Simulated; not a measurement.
Species: Cs+. Configuration: [Xe] (the NIST ground configuration). Calculated with a radial shooting solver on a logarithmic mesh with Libxc functionals: Dirac Kohn-Sham, LDA (Slater exchange, VWN5 correlation), spin-unpolarised, spherical densities, finite nucleus; Fermi nuclear charge, rms radius 4.8041 fm.

Normalised radial functions P(r) = r R(r) (large component), r in bohr:

r           4p1/2    5p1/2    6s1/2
0.001694   0.0076   0.0027   0.0159
0.002694   0.0142   0.0050   0.0228
0.004251   0.0271   0.0096   0.0315
0.006761   0.0536   0.0189   0.0409
0.01075    0.1055   0.0372   0.0473
0.0171     0.1999   0.0705   0.0428
0.02698    0.3422   0.1206   0.0173
0.04291    0.4914   0.1728  -0.0327
0.06825    0.4711   0.1642  -0.0756
0.1077     0.0441   0.0113  -0.0407
0.1713    -0.6422  -0.2279   0.0789
0.2724    -0.5713  -0.1785   0.0852
0.4332     0.6825   0.2745  -0.1170
0.6835     1.3581   0.3185  -0.1061
1.087      0.6772  -0.3906   0.2148
1.729      0.1023  -0.8097   0.1741
2.728      0.0036  -0.5040  -0.3085
4.338      0.0000  -0.1195  -0.5368
6.899      0.0000  -0.0079  -0.2705
10.97      0.0000  -0.0001  -0.0430

4p1/2: eigenvalue -175.30 eV, 2 radial nodes at r = 0.111, 0.346 bohr, <r> = 0.721 bohr, 90 % of the charge inside 1.05 bohr. 5p1/2: eigenvalue -19.998 eV, 3 radial nodes at r = 0.110, 0.334, 0.867 bohr, <r> = 2.00 bohr, 90 % of the charge inside 2.96 bohr. 6s1/2 (empty): eigenvalue -5.645 eV, 5 radial nodes at r = 0.0323, 0.128, 0.339, 0.805, 2.08 bohr, <r> = 4.64 bohr, 90 % of the charge inside 6.72 bohr.

Run time: the calculation behind this took 0.14 s on one thread (processor not recorded).
